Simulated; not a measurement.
The numbers below are computed, except where a source is named.
Kinetic energies: the exact non-interacting value of the Kohn-Sham orbitals and orbital-free approximations, in hartree. Species: Bi [Hg] 6p3; Ir4+ [Xe] 4f14 5d5; Cs [Xe] 6s1; N3+ [He] 2s2. Level of theory: non-relativistic Kohn-Sham, exchange-only PBE, spin-polarised, spherical densities, point nucleus (a radial shooting solver on a logarithmic mesh with Libxc functionals). Every spin shell is full or empty, so the densities are truly spherical. Functionals are evaluated on that one density, not self-consistently.

[
 {"functional": "exact", "Bi": "20094.2", "Ir4+": "16801.8", "Cs": "7553.11", "N3+": "51.0319"},
 {"functional": "Thomas-Fermi", "Bi": "19179", "Ir4+": "16013", "Cs": "7162.7", "N3+": "45.622"},
 {"functional": "von Weizsacker", "Bi": "7025.4", "Ir4+": "6030.6", "Cs": "3042.5", "N3+": "45.870"},
 {"functional": "TF + vW/9", "Bi": "19960", "Ir4+": "16683", "Cs": "7500.7", "N3+": "50.719"},
 {"functional": "TF + vW/5", "Bi": "20584", "Ir4+": "17219", "Cs": "7771.2", "N3+": "54.796"},
 {"functional": "APBEK", "Bi": "20105", "Ir4+": "16806", "Cs": "7560.2", "N3+": "50.748"},
 {"functional": "revAPBEK", "Bi": "20132", "Ir4+": "16830", "Cs": "7572.9", "N3+": "51.145"},
 {"functional": "Thakkar", "Bi": "19937", "Ir4+": "16669", "Cs": "7505.8", "N3+": "50.835"},
 {"functional": "Pearson", "Bi": "19930", "Ir4+": "16656", "Cs": "7484.3", "N3+": "48.629"},
 {"functional": "DePristo-Kress", "Bi": "20056", "Ir4+": "16766", "Cs": "7543.4", "N3+": "50.044"},
 {"functional": "Ernzerhof", "Bi": "20001", "Ir4+": "16719", "Cs": "7520.5", "N3+": "51.718"}
]

Timing: 4 timed runs behind this needed 0.08 to 0.34 s of wall time each, on one thread (processor not recorded).
